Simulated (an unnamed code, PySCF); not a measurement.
C₄H₁₂GeO (SMILES CC[O][GeH2][CH2]C), singlet, at a GFN2-xTB geometry, with bond 9-2 at 2.4 times its length. Base run: CASSCF(4,4)/STO-3G in PySCF.

Here is a job for PySCF.
```python
from pyscf import gto, scf, mcscf
import numpy

mol = gto.Mole()
mol.atom = '''
    Ge    0.39342190    0.11454254    0.86917050
    C     2.05284340   -0.51109866   -0.00442317
    C     2.33437194    0.21985840   -1.31069635
    O    -0.84060628   -0.22203867   -0.33802252
    C    -2.21241407    0.09728115   -0.23937429
    C    -2.87000694   -0.15514508   -1.58764022
    H     0.33786650    1.60152042    1.18124746
    H     0.03128980   -0.61216647    2.15587567
    H     4.05927441   -0.20725897    1.65035761
    H     1.95193693   -1.58089183   -0.19383619
    H     2.45994908    1.28690663   -1.13392703
    H     3.24100796   -0.16045016   -1.77894407
    H     1.50429011    0.08381221   -1.99987399
    H    -2.68723958   -0.52313729    0.53116949
    H    -2.34173618    1.14831109    0.04916330
    H    -2.40802764    0.46998324   -2.34740015
    H    -2.74029537   -1.19610411   -1.87181125
    H    -3.93131433    0.07228836   -1.53320365
'''
mol.basis = 'sto-3g'
mol.verbose = 4
mol.build()

mf = scf.RHF(mol)
mf.kernel()
mc = mcscf.CASSCF(mf, 4, 4)
mc.fix_spin_(ss=0.0)
mc.kernel()
occ = numpy.linalg.eigvalsh(mc.fcisolver.make_rdm1(mc.ci, mc.ncas, mc.nelecas))[::-1]
ss = mc.fcisolver.spin_square(mc.ci, mc.ncas, mc.nelecas)[0]
print('natural occupations', occ.round(4), ' <S^2>', round(ss, 4))
```

Programs used: unnamed code, PySCF; a row that names a program was run with it.

The base run was repeated with changes; each row names its change, and settings that it needs were set with it.

```tsv
change	ΔE vs base (kcal/mol)	natural occupations	<S^2> of the state
base	0.000	1.98 1.31 0.69 0.02	0.00
correction = SC-NEVPT2	…	1.98 1.31 0.69 0.02	0.00
active space = 6 electrons, 7 orbitals	-16.93	1.98 1.97 1.30 0.70 0.03 0.02 0.00	0.00
active space = 4 electrons, 3 orbitals	9.10	2.00 1.30 0.70	0.00
state_average = 2 states	…	-	-
start = MP2 natural orbitals	0.000	1.98 1.31 0.69 0.02	0.00
active space = 6 electrons, 8 orbitals	-17.21	1.98 1.97 1.30 0.70 0.03 0.02 0.00 0.00	0.00
fix_spin_ = off	0.000	1.98 1.31 0.69 0.02	0.00
orbitals = fixed (CASCI)	…	…	0.00
code = unnamed	0.019	-	-
active space = 2 electrons, 4 orbitals	9.10	1.30 0.70 0.00 0.00	0.00
```

Problem. Some entries are withheld; supply them.

Solution. 
- correction = SC-NEVPT2, ΔE vs base (kcal/mol): -160.1
- state_average = 2 states, ΔE vs base (kcal/mol): 18.90
- orbitals = fixed (CASCI), ΔE vs base (kcal/mol): 17.46
- orbitals = fixed (CASCI), natural occupations: 2.00 1.32 0.68 0.00

Active orbitals are taken around the Fermi level unless the row says otherwise; CASSCF can end in different local minima, and two programs can end on different orbitals. State-averaged rows give the lowest state.
